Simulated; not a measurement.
Isolated molecules relaxed with PBE0-D4/def2-TZVP; ΔE leaves out vibrations. CCSD(T)/CBS adds triple-zeta CCSD(T) − MP2 to the extrapolated MP2 energy (def2 sets, frozen cores). DFT in def2-TZVPP. B3LYP here is the variant with VWN-RPA as its local correlation; programs differ in this. For Ge outer-core shells are correlated without core-valence functions, which leaves a few kJ/mol of doubt a bond. Scalar relativity is left out up to krypton.

Consider the redistribution: `B[SiH2][GeH3]` + `C[N](C)[ZnH]` → `B[N](C)[ZnH]` + `C[SiH2][GeH3]`.

| level | ΔE (kcal/mol) |
| --- | --- |
| ωB97M-V | -60.1 |
| r2SCAN | -58.5 |
| PBE0 | -57.6 |
| B3LYP | -58.1 |
| HF/def2-TZVPP | -58.4 |
| CCSD/def2-TZVPP | -59.0 |
| HF/CBS(def2) | -58.5 |
| CCSD/CBS(def2) | -58.8 |

**Question.** What does CCSD(T)/CBS give? (An estimate is asked.)

**Answer.** The program gave: -59.1 kcal/mol. The listed levels differ from it by -1.0, 0.6, 1.5, 1.0, 0.7, 0.1, 0.6, 0.3 kcal/mol.

Largest T1 diagnostic among the species: 0.016.

In def2-TZVPP, CCSD(T) changes the Hartree–Fock value by −0.9 kcal/mol (the triples alone add −0.3 kcal/mol) and MP2 by −2.7 kcal/mol. From PBE to PBE0 (25 % exact exchange), in def2-TZVPP and without D4, ΔE moves by −1.2 kcal/mol.

Wall times of runs on species here (10 to 11 atoms): PBE0-D4/def2-TZVPP single point (4 runs), 1.9 to 4 s each; PBE0-D4/def2-TZVP vibrational analysis (3 runs), 82 s to 2.6 min each. They ran on 2 to 4 threads of various AMD EPYC and Arm Neoverse processors. The hosts were shared, and the program was a development build.
